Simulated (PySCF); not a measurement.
Cl$_{5}$W, charge +1, triplet, geometry from GFN2-xTB of the parent state (such geometries of metal compounds can be far from the true shape) (a state made from the parent by changing its charge; the spin is typed, not shown lowest) (core potentials on W).

The PySCF input:
```python
from pyscf import gto, scf

mol = gto.Mole()
mol.atom = '''
    W    -0.000000    0.000000   -0.000000
    Cl    1.845527   -0.408177   -1.167973
    Cl    0.962335   -0.981487    1.863601
    Cl   -0.962335    0.981487   -1.863601
    Cl   -1.635958   -1.502506    0.053472
    Cl   -0.209570    1.910682    1.114501
'''
mol.basis = 'def2-sv(p)'
mol.ecp = {'W': 'def2-sv(p)'}
mol.charge = 1
mol.spin = 2
mol.verbose = 4
mol.build()

mf = scf.UHF(mol)
mf = mf.density_fit(auxbasis='def2-universal-jkfit')
mf.kernel()
```

### Question
Predict the number of basis functions from DF-HF/def2-SV(P) (PySCF).

### Answer
115

### Question
Predict the total energy from DF-HF/def2-SV(P).

### Answer
-2362.856154 Ha

### Question
What is the computed Mulliken (on the basis functions themselves) charges in atom order (DF-HF/def2-SV(P))?

### Answer
W1 1.51, Cl2 -0.07, Cl3 -0.10, Cl4 -0.10, Cl5 -0.16, Cl6 -0.07

### Question
Predict the nuclear repulsion energy from DF-HF/def2-SV(P).

### Answer
716.9872 Eh

These values belong to the state on which the SCF converged, which isn't shown to be the lowest.
